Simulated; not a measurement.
The gradient vanishes at this geometry of [Si3]− (point group C2v).

```xyz
3

Si     1.3696     0.0607     0.0000
Si    -0.6321     1.0948     0.0000
Si    -0.7374    -1.1556     0.0000
```
Charge -1, spin multiplicity 2.

**Question.** Is this stationary point a minimum or a saddle point for B3LYP (VWN5)-D3(BJ)/def2-TZVPD, unrestricted? Give the evidence from the Hessian.

**Answer.** Minimum. Harmonic wavenumbers (cm⁻¹): 294, 313, 520. The finite-difference Hessian keeps the D3 coordination weights fixed. At this point <S²> = 0.76. The multiplicity was held at 2; other spin states were not compared, and one may lie lower.
